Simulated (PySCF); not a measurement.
## Ac⁺: ionisation energy

Ac⁺ [Rn] 7s2 (1S) → Ac²⁺ [Rn] 7s1 (2S), as a difference of total energies. Calculation: PySCF 2.14, in ANO-RCC-VTZP (9s8p6d4f2g1h, 120 functions); scalar relativity by spin-free X2C-1e. Correlated levels: valence: [Xe] 4f14 5d10 frozen. The calculations carry no spin-orbit coupling.

```
           method  ionisation energy (eV)
              UHF                  10.528
    MP2 (valence)                  11.560
SCS-MP2 (valence)                  11.548
   CCSD (valence)                  11.520
CCSD(T) (valence)                  11.638
```

Errors of the correlated levels include the incompleteness of this basis and the frozen core.

Problem. Which method comes closest to the reference value, and which is furthest?

Solution. The reference is 11.75 ± 0.03 eV (semi-empirical (NIST evaluation); NIST Atomic Spectra Database, ionization energies). Closest: CCSD(T) (valence) (error -0.112 eV); furthest: UHF (error -1.222 eV).
